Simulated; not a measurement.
Th53+, 37 electrons, occupied as [Kr] 4d1.

Method: Dirac Kohn-Sham, PBE, spin-unpolarised, spherical densities, point nucleus; open shells are shared between the two j in proportion to 2j + 1; computed with a radial shooting solver on a logarithmic mesh with Libxc functionals.

Energy parts (eV):
| part | energy |
|---|---|
| total | -664569.59 |
| kinetic | 817996.77 |
| electron-nucleus | -1598974.28 |
| Hartree | 125772.88 |
| exchange-correlation | -9364.96 |

Orbitals (lengths in bohr, moments of r in powers of bohr):
[
 {"orbital": "1s1/2", "occ.": "2", "eigenvalue (eV)": "-112674.3", "<r^4>": "2.195e-07"},
 {"orbital": "2s1/2", "occ.": "2", "eigenvalue (eV)": "-23189.55", "<r^4>": "0.00002999"},
 {"orbital": "2p1/2", "occ.": "2", "eigenvalue (eV)": "-22449.37", "<r^4>": "0.00001729"},
 {"orbital": "2p3/2", "occ.": "4", "eigenvalue (eV)": "-19009.46", "<r^4>": "0.00003147"},
 {"orbital": "3s1/2", "occ.": "2", "eigenvalue (eV)": "-7835.752", "<r^4>": "0.001010"},
 {"orbital": "3p1/2", "occ.": "2", "eigenvalue (eV)": "-7510.231", "<r^4>": "0.0008552"},
 {"orbital": "3p3/2", "occ.": "4", "eigenvalue (eV)": "-6696.768", "<r^4>": "0.001296"},
 {"orbital": "3d3/2", "occ.": "4", "eigenvalue (eV)": "-6194.657", "<r^4>": "0.0008082"},
 {"orbital": "3d5/2", "occ.": "6", "eigenvalue (eV)": "-6025.947", "<r^4>": "0.0009102"},
 {"orbital": "4s1/2", "occ.": "2", "eigenvalue (eV)": "-3686.193", "<r^4>": "0.01467"},
 {"orbital": "4p1/2", "occ.": "2", "eigenvalue (eV)": "-3542.040", "<r^4>": "0.01422"},
 {"orbital": "4p3/2", "occ.": "4", "eigenvalue (eV)": "-3272.137", "<r^4>": "0.01932"},
 {"orbital": "4d3/2", "occ.": "0.4", "eigenvalue (eV)": "-3053.641", "<r^4>": "0.01724"},
 {"orbital": "4d5/2", "occ.": "0.6", "eigenvalue (eV)": "-2997.499", "<r^4>": "0.01866"}
]

The highest occupied level is 4d5/2 at -2997.5 eV. For comparison, the ionisation energy in NIST's Atomic Spectra Database is 3086 eV (theoretical). In exact Kohn-Sham theory the highest level is minus the ionisation energy, but local and semilocal functionals leave it too shallow, through self-interaction and a potential that decays too fast; potentials with the right tail come closer.

Beside tabulated values, note that spin-unpolarised runs miss the spin-polarisation part of the exchange energy of open shells.

Run time: the calculation behind this took 0.1 s of wall time on one thread (processor not recorded).
